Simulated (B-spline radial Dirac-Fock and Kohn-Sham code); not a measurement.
**How the binding energies of Bk²¹⁺ add up**

System: the Bk²¹⁺ ion in the configuration [Xe] 4f14 5d8; nuclear rms radius 5.8153 fm (A = 247).

These are calculated numbers from a B-spline atomic structure program; the model is Dirac-Fock (average of configuration) total-energy differences with a finite nucleus, the Breit interaction including its frequency dependence, and self-energy and vacuum-polarisation corrections. Correlation and solid-state effects are left out. Energies are counted from the vacuum level. Subshells whose hole state is unreliable or did not converge are left out.

All terms are in eV, carry their sign (relaxation lowers the binding energy) and add up to the binding energy; ⟨r⟩ is the mean radius of the orbital in the initial state.

| subshell | −ε (Koopmans) | relaxation | Breit | QED | binding energy | ⟨r⟩ (bohr) |
| --- | --- | --- | --- | --- | --- | --- |
| K (1s) | 133033.1 | -99.36 | -578.45 | -309.89 | 132045.4 | 0.013 |
| L1 (2s) | 25944.2 | -55.39 | -74.00 | -53.12 | 25761.7 | 0.052 |
| L2 (2p1/2) | 25055.6 | -61.62 | -122.51 | -5.60 | 24865.8 | 0.042 |
| L3 (2p3/2) | 20054.1 | -54.41 | -62.59 | -7.27 | 19929.9 | 0.053 |
| M1 (3s) | 7102.3 | -27.60 | -15.10 | -12.49 | 7047.1 | 0.136 |
| M2 (3p1/2) | 6697.3 | -29.32 | -25.29 | -1.70 | 6641.0 | 0.127 |
| M3 (3p3/2) | 5517.2 | -25.46 | -12.12 | -2.00 | 5477.7 | 0.147 |
| N1 (4s) | 2254.4 | -9.21 | -3.71 | -3.40 | 2238.1 | 0.293 |
| N2 (4p1/2) | 2067.5 | -9.44 | -6.26 | -0.39 | 2051.4 | 0.290 |
| N3 (4p3/2) | 1746.2 | -7.65 | -2.63 | -0.49 | 1735.4 | 0.326 |
| N6 (4f5/2) | 1002.5 | -8.53 | -0.27 | 0.23 | 994.0 | 0.316 |
| N7 (4f7/2) | 986.8 | -8.26 | 0.14 | 0.18 | 978.8 | 0.321 |
| O1 (5s) | 864.9 | -1.58 | -1.02 | -0.94 | 861.3 | 0.591 |
| O2 (5p1/2) | 784.2 | -1.54 | -1.63 | -0.09 | 781.0 | 0.606 |
| O3 (5p3/2) | 696.9 | -1.15 | -0.65 | -0.12 | 695.0 | 0.670 |
| O4,5 (5d) | 565.4 | -0.96 | -0.31 | 0.05 | 564.1 | 0.730 |

For the deepest level, K (1s), the Breit terms make up -0.438 % of the binding energy, QED -0.235 % and orbital relaxation -0.075 %.

Spin-orbit splittings: 2p 4936.0 eV, 3p 1163.4 eV, 4p 316.0 eV, 4f 15.14 eV, 5p 85.96 eV.

Going to the tabulated ground configuration of the next ion removes an electron from O4,5 (5d), computed at 564.1 eV. NIST lists 557 ± 4 eV as the ionisation energy of this species (theoretical), -7.13 eV from the computed value. Where a p, d or f shell is open in either ion the computed value averages over both j values and all terms, while the table refers to the lowest levels; that difference holds spin-orbit splitting (largest in heavy or highly charged ions), term energies where several electrons share open shells, and correlation, and it can reach 10 % or more.
